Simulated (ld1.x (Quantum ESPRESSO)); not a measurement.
# Pseudopotential generation for Ac (Z = 89): PAW, LDA (PZ), scalar-relativistic.

* Element: Ac (Z = 89)
* Generator: ld1.x (Quantum ESPRESSO) 7.5
* Type: PAW
* Functional: LDA (PZ)
* Relativity: scalar-relativistic
* Frozen core: [Xe] 4f14 5d10
* Valence charge: 11
* Reference configuration: 6s2 6p6 6d1 7s2 7p0
* Partial waves: 6s (bound): rcut 2.00, rcutus 2.25 bohr; 7s (bound): rcut 2.00, rcutus 2.25 bohr; 6p (bound): rcut 2.55, rcutus 2.80 bohr; 7p (bound, empty): rcut 2.55, rcutus 2.80 bohr; 6d (bound): rcut 3.55, rcutus 4.30 bohr; 6d channel at 1.35 Ry: rcut 3.55, rcutus 4.30 bohr; 5f channel at 0.2 Ry: rcut 3.20, rcutus 3.40 bohr
* Local potential: all-electron potential smoothed inside 3.75 bohr (lloc = -1)
* Core correction: Bessel-smoothed model core inside 2.20 bohr
* Augmentation charge: BG, radius 1.80 bohr

**Question.** Does this generation succeed?

**Answer.** No. ld1.x (Quantum ESPRESSO) 7.5 stopped with "new_paw_hamiltonian: negative rho": the spherical valence density built from the smooth waves and the augmentation charge turned negative at some radius.

Timing: the run behind this lasted 0.35 s of wall time on one thread (processor not recorded).
